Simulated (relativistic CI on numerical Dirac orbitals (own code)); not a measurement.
**Calculated levels, Sg II**

Calculated at this level of theory: Dirac-Coulomb-Breit CI, KLI orbitals optimised for each configuration, a model potential for QED, valence Slater integrals scaled by 0.85, P86 correlation energy added to each configuration (own radial code, finite nucleus).

Configuration list (outside the closed core [Rn] 5f14): 6d³7s², 6d⁴7s, 6d⁵, 6d³7s7p, 6d²7s²7p, 6d⁴7p, 6d³7s7d, 6d²7s²6f, 6d²7s²8s, 6d⁴7d, 6d²7s²8p, 6d³7s8s, 6d⁴6f, 6d²7s²7d, 6d²7s²9s, 6d⁴8s, 6d²7s²8d, 6d²7s²9p, 6d³7s8p, 6d²7s²5g, 6d²7s²7f, 6d²7s²10s, 6d³7s6f, 6d²7s²9d, 6d²7s²10p, 6d²7s7p7d, 6d³7s9s, 6d7s²7p7d, 6d7s²7p², 6d7s7p³, 7s²7p³, 6d7s7p²7d, 7s²6f7p², 7s²7p²8s, 6d³7p², 6d²7p³, 6d²6f7p², 6d²7p²8s, 6d²7s7p², 6d²7p²7d, 6d7s6f7p², 6d7s7p²8s, 6d7s²7d², 6d7s7p7d², 7s²7p7d², 6d7s7d³, 7s²6f7d², 7s²7d²8s, 6d²7s8s², 6d²7p8s², 6d7s7p8s², 6d²7d8s², 6d7s6f8s². Double excitations out of closed p, d and f shells are left out; levels of such configurations are missing from the list, as are those of other unlisted configurations, and high levels can miss mixing partners. These lack a partner that the ground configuration has and come out too high: 6d²7s²8p, 6d²7s²9s, 6d²7s²8d, 6d²7s²9p, 6d²7s²5g.

The lowest level is 6d³7s² ⁴F3/2, with 63 % of that term; Hund's rules for 6d³7s² give ⁴F with J = 3/2, in agreement.

| No. | Configuration | Term | J | E (cm⁻¹) | % | jj configuration (%) |
| --- | --- | --- | --- | --- | --- | --- |
| 1 | 6d³7s² | ⁴F | 3/2 | 0.0 | 63 | 6d3/2^3 (75) |
| 2 | 6d⁴(5D)7s | ⁶D | 1/2 | 4760.8 | 33 | 6d3/2^4 7s (47) |
| 3 | 6d³7s² | ⁴F | 5/2 | 5547.9 | 79 | 6d3/2^2 6d5/2 (83) |
| 4 | 6d³7s² | ⁴P | 3/2 | 7210.6 | 33 | 6d3/2^2 6d5/2 (47) |
| 5 | 6d³7s² | ⁴F | 7/2 | 9322.4 | 64 | 6d3/2^2 6d5/2 (57) |
| 6 | 6d⁴(5D)7s | ⁶D | 3/2 | 11020.1 | 66 | 6d3/2^3 6d5/2 7s (37) |
| 7 | 6d⁴(5D)7s | ⁶D | 1/2 | 11110.8 | 49 | 6d3/2^2 6d5/2 (40) |
| 8 | 6d³7s² | ⁴F | 9/2 | 11491.0 | 41 | 6d3/2^2 6d5/2 (58) |
| 9 | 6d⁴(5D)7s | ⁶D | 5/2 | 12282.3 | 77 | 6d3/2^2 6d5/2^2 7s (59) |
| 10 | 6d³7s² | ⁴P | 5/2 | 14590.8 | 52 | 6d3/2 6d5/2^2 (36) |
| 11 | 6d⁴(5D)7s | ⁶D | 7/2 | 14902.1 | 82 | 6d3/2^2 6d5/2^2 7s (50) |
| 12 | 6d⁴(5D)7s | ⁶D | 9/2 | 16351.5 | 54 | 6d3/2^2 6d5/2^2 7s (29) |
| 13 | 6d³7s² | ²G | 7/2 | 16880.5 | 49 | 6d3/2 6d5/2^2 (60) |
| 14 | 6d³7s² | ²D | 3/2 | 17575.6 | 36 | 6d3/2 6d5/2^2 (66) |
| 15 | 6d³7s² | ²P | 1/2 | 19272.9 | 55 | 6d3/2 6d5/2^2 (59) |
| 16 | 6d³7s² | ²D | 5/2 | 19484.9 | 53 | 6d3/2 6d5/2^2 (39) |
| 17 | 6d³7s² | ²H | 9/2 | 19715.7 | 34 | 6d3/2 6d5/2^2 (45) |
| 18 | 6d³7s² | ²F | 5/2 | 22895.2 | 45 | 6d3/2 6d5/2^2 (35) |
| 19 | 6d⁴(3H)7s | ⁴H | 7/2 | 24259.0 | 27 | 6d3/2^3 6d5/2 7s (53) |
| 20 | 6d⁴(3P)7s | ⁴P | 1/2 | 24449.1 | 23 | 6d3/2^4 7s (37) |
| 21 | 6d³7s² | ²F | 7/2 | 24803.1 | 28 | 6d3/2 6d5/2^2 (33) |
| 22 | 6d³(4F)7s<5F>7p | ⁶G° | 3/2 | 25395.5 | 52 | 6d3/2^3 7s 7p1/2 (62) |
| 23 | 6d²(3F)7p | ⁴G° | 5/2 | 25450.6 | 34 | 6d3/2^2 7p1/2 (70) |
| 24 | 6d³7s² | ²H | 11/2 | 25465.5 | 88 | 6d3/2 6d5/2^2 (88) |
| 25 | 6d⁴(3H)7s | ⁴H | 9/2 | 25950.4 | 47 | 6d3/2^2 6d5/2^2 7s (44) |
| 26 | 6d⁴(5D)7s | ⁴D | 3/2 | 26289.2 | 34 | 6d3/2^3 6d5/2 7s (66) |
| 27 | 6d⁴(3G)7s | ⁴G | 5/2 | 26566.2 | 47 | 6d3/2^2 6d5/2^2 7s (41) |
| 28 | 6d³(4F)7s<5F>7p | ⁴D° | 1/2 | 26724.9 | 28 | 6d3/2^3 7s 7p1/2 (26) |
| 29 | 6d³7s² | ²G | 9/2 | 27738.1 | 37 | 6d5/2^3 (57) |
| 30 | 6d³7s² | ²P | 3/2 | 28233.5 | 44 | 6d5/2^3 (48) |
| 31 | 6d⁴(3H)7s | ⁴H | 11/2 | 28978.5 | 66 | 6d3/2^2 6d5/2^2 7s (92) |
| 32 | 6d³(2P)7s<3P>7p | ⁴P° | 1/2 | 29044.1 | 19 | 6d3/2^2 6d5/2 7s 7p1/2 (45) |
| 33 | 6d³(4F)7s<5F>7p | ⁴D° | 3/2 | 29538.2 | 28 | 6d3/2^2 6d5/2 7s 7p1/2 (57) |
| 34 | 6d⁴(3H)7s | ⁴H | 7/2 | 29623.0 | 33 | 6d3/2^2 6d5/2^2 7s (60) |
| 35 | 6d⁴(5D)7s | ⁴D | 1/2 | 30099.6 | 54 | 6d3/2^2 6d5/2^2 7s (52) |
| 36 | 6d⁴(3D)7s | ⁴D | 5/2 | 30233.8 | 36 | 6d3/2^2 6d5/2^2 7s (66) |
| 37 | 6d³(4F)7s<5F>7p | ⁶G° | 5/2 | 30419.9 | 53 | 6d3/2^2 6d5/2 7s 7p1/2 (62) |
| 38 | 6d⁴(3F)7s | ⁴F | 3/2 | 30768.4 | 37 | 6d3/2^2 6d5/2^2 7s (61) |
| 39 | 6d⁴(3H)7s | ⁴H | 13/2 | 31353.9 | 83 | 6d3/2^2 6d5/2^2 7s (78) |
| 40 | 6d²(3F)7p | ²D° | 3/2 | 32261.5 | 22 | 6d3/2^3 7s 7p1/2 (31) |
| 41 | 6d²(3F)7p | ⁴G° | 5/2 | 32727.3 | 28 | 6d3/2 6d5/2 7p1/2 (29) |
| 42 | 6d³(4F)7s<5F>7p | ⁶G° | 7/2 | 32941.5 | 33 | 6d3/2^2 6d5/2 7s 7p1/2 (50) |
| 43 | 6d⁴(3H)7s | ⁴H | 9/2 | 33019.3 | 44 | 6d3/2 6d5/2^3 7s (51) |
| 44 | 6d⁴(3D)7s | ⁴D | 7/2 | 33417.4 | 53 | 6d3/2^2 6d5/2^2 7s (44) |
| 45 | 6d⁴(3F)7s | ⁴F | 5/2 | 33708.2 | 50 | 6d3/2^2 6d5/2^2 7s (43) |
| 46 | 6d⁴(1G)7s | ²G | 9/2 | 33802.3 | 33 | 6d3/2^2 6d5/2^2 7s (61) |
| 47 | 6d⁴(3F)7s | ⁴F | 7/2 | 34530.4 | 37 | 6d3/2^2 6d5/2^2 7s (54) |
| 48 | 6d³7s² | ²D | 3/2 | 34994.2 | 29 | 6d3/2^2 6d5/2^2 7s (34) |
| 49 | 6d⁴(3D)7s | ⁴D | 1/2 | 35087.9 | 63 | 6d3/2^2 6d5/2^2 7s (52) |
| 50 | 6d⁵ | ⁶S | 5/2 | 35110.0 | 45 | 6d3/2^3 6d5/2^2 (23) |
| 51 | 6d⁴(3D)7s | ⁴D | 3/2 | 35796.7 | 23 | 6d3/2 6d5/2^3 7s (40) |
| 52 | 6d⁴(3G)7s | ⁴G | 11/2 | 35997.6 | 54 | 6d3/2 6d5/2^3 7s (64) |
| 53 | 6d³(4F)7s<5F>7p | ⁶F° | 5/2 | 36148.5 | 21 | 6d3/2^2 6d5/2 7s 7p1/2 (43) |
| 54 | 6d⁴(5D)7s | ⁴D | 5/2 | 36154.0 | 52 | 6d3/2^2 6d5/2^2 7s (25) |
| 55 | 6d⁴(5D)7s | ⁴D | 7/2 | 37204.9 | 42 | 6d3/2^2 6d5/2^2 7s (43) |
| 56 | 6d⁴(3D)7s | ⁴D | 3/2 | 37288.7 | 53 | 6d3/2^2 6d5/2^2 7s (60) |
| 57 | 6d³(4F)7s<5F>7p | ⁶G° | 9/2 | 37730.8 | 22 | 6d3/2^2 6d5/2 7s 7p1/2 (45) |
| 58 | 6d²(3F)7p | ⁴F° | 3/2 | 38178.3 | 14 | 6d3/2^2 7p1/2 (29) |
| 59 | 6d³(4F)7s<5F>7p | ⁶G° | 7/2 | 38225.3 | 36 | 6d3/2 6d5/2 7p1/2 (35) |
| 60 | 6d³7s² | ²D | 5/2 | 38349.6 | 32 | 6d3/2^2 6d5/2^2 7s (26) |
| 61 | 6d⁴(3P)7s | ⁴P | 5/2 | 39007.0 | 37 | 6d3/2^2 6d5/2^2 7s (40) |
| 62 | 6d³(4F)7s<5F>7p | ⁶F° | 1/2 | 39523.7 | 41 | 6d3/2^3 7s 7p1/2 (30) |
| 63 | 6d⁴(1G)7s | ²G | 7/2 | 39720.6 | 52 | 6d3/2^2 6d5/2^2 7s (41) |
| 64 | 6d⁴(1I)7s | ²I | 11/2 | 40522.0 | 67 | 6d3/2^2 6d5/2^2 7s (61) |
| 65 | 6d⁴(3F)7s | ⁴F | 9/2 | 40966.8 | 37 | 6d3/2^2 6d5/2^2 7s (64) |
| 66 | 6d³(4F)7s<5F>7p | ⁶D° | 7/2 | 41173.7 | 15 | 6d3/2^2 6d5/2 7s 7p1/2 (28) |
| 67 | 6d³(4F)7s<5F>7p | ⁶G° | 9/2 | 41858.8 | 25 | 6d3/2^2 6d5/2 7s 7p1/2 (29) |
| 68 | 6d⁴(1S)7s | ²S | 1/2 | 41978.0 | 40 | 6d3/2 6d5/2^3 7s (65) |
| 69 | 6d³(4P)7s<5P>7p | ⁶D° | 3/2 | 42017.0 | 24 | 6d3/2^2 6d5/2 7s 7p1/2 (44) |
| 70 | 6d⁴(3P)7s | ⁴P | 5/2 | 42754.3 | 20 | 6d3/2 6d5/2^3 7s (24) |

Energies count from the lowest computed level; ° marks odd parity. Percentages are summed over parent terms; the parents shown are those of the largest component, closed shells are left out there, and <> holds an intermediate term. Filled j subshells are mostly left out of the jj labels.

The mean weight of the leading LS term, summed over parents, in these 70 levels is 43 %, and that of the leading jj configuration (from the same eigenvectors) 49 %.

Correlation outside the listed configurations is missing or only estimated: errors of thousands of cm⁻¹ between configurations and terms are usual at this charge. Rates and lifetimes follow the computed energies and can be off by large factors. The fine structure of a lone outer electron comes out too small, for d and f at times inverted, and misplaced configurations move strength between like terms.

LS names give the leading component of a level, which can be under half, so a name can repeat, a term be missing and a line seem to break the LS rules.

Time and hardware: the run behind this took 19 s of wall time on one thread of Arm Neoverse V1. The host was shared with other jobs.
